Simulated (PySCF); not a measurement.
# Ac⁺ (actinium, charge +1) across methods

[Rn] 5f1 7s1, high-spin 3F determinant (an excited configuration). All numbers are calculated (PySCF 2.14, scalar relativity by spin-free X2C-1e, in cc-pVDZ-X2C (9s8p6d4f1g, 100 functions)).

```tsv
method	E (hartree)	mean ε 6p β (eV)	mean ε 7s α (eV)	mean ε 5f α (eV)	Σ⟨r²⟩ (bohr²)	⟨S²⟩
PBE	-25708.35	-23.616	-8.351	-3.577	78.79	2.001
UHF	-25701.00009	-28.724	-9.851	-6.925	81.02	2.002
LDA	-25693.33	-23.828	-8.559	-3.479	78.34	2.000
PBE0	-25707.87	-25.179	-8.844	-4.610	78.94	2.001
```

Q: Estimate the same row for r2SCAN.

A: E (hartree) = -25707.95; mean ε 6p β (eV) = -24.168; mean ε 7s α (eV) = -8.387; mean ε 5f α (eV) = -3.755; Σ⟨r²⟩ (bohr²) = 78.97; ⟨S²⟩ = 2.002.

Spin-orbit coupling, absent here, splits the open shell strongly.
